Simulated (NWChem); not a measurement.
System: C₃H₄F₂O; SMILES OC1[C@@H](F)[C@@H]1F

Here is an NWChem input.

```
start job
memory heap 200 mb stack 700 mb global 900 mb
geometry units angstroms noautosym nocenter noautoz
  O      1.416293    -1.250035     0.193717
  C      0.758823    -0.201034    -0.434146
  C     -0.759726    -0.226459    -0.431054
  F     -1.414093    -1.235883     0.207113
  C     -0.035954     0.790999     0.396025
  F     -0.081030     2.112659     0.045278
  H      2.232306    -0.888531     0.587131
  H      1.203538     0.200282    -1.369652
  H     -1.267499     0.116691    -1.350513
  H     -0.033821     0.608296     1.486529
end
basis spherical
  O library def2-svp
  C library def2-svp
  F library def2-svp
  H library def2-svp
end
dft
  xc pbe0
  iterations 150
end
cosmo
  dielec 2.0
end
task dft energy
```

Geometry: optimised at PBE-D3(BJ)/def2-SVP.

Level: PBE0/def2-SVP with COSMO at NWChem's default radii, gas-phase geometry; the question gives the dielectric constant.

Task: Give the results of this calculation. (PBE0/def2-SVP, COSMO on the gas-phase geometry.) Quantities: electrostatic solvation energy (kcal/mol); dipole in solution (D).

Result: 
```json
{
 "electrostatic solvation energy (kcal/mol)": "-3.6",
 "dipole in solution (D)": "2.09"
}
```
